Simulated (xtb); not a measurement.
siletan-3-ol (C3H8OSi), SMILES OC1C[SiH2]C1. All values are semi-empirical tight-binding results from xtb (GFN2-xTB unless named), good for trends rather than for accurate numbers. Coordinates come from a GFN2-xTB optimisation. Other conformers were not sampled.

Problem. Estimate the properties. (Estimate from the structure and the level; the computed values follow.)

Solution. 
The orbital gap is 4.84 eV and the dipole moment comes out as 1.69 D. The zero-point energy is 63.2 kcal/mol and the G − E(el) at 298.15 K (modified RRHO) is 44.8 kcal/mol. The static polarisability (D4 model) is 66.6 bohr³ and the solvation energy, GFN2-xTB/ALPB(water) is -3.9 kcal/mol. The solvation energy, GFN2-xTB/ALPB(benzene) is -3.9 kcal/mol.
